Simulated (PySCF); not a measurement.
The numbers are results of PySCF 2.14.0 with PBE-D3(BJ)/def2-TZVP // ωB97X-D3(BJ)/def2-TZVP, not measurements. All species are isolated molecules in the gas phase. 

Reference species (SMILES): `[SiH3]C#C` (neutral, multiplicity 1).

LUMO: -1.02 eV
S1 oscillator strength: 0.000

Changed species: `C1=[SiH]C1`.

**Question.** What does the change do to the LUMO and S1 oscillator strength?

**Answer.** the LUMO decreases by 1.02 eV, to -2.04 eV; the S1 oscillator strength rises by 0.012, to 0.012.
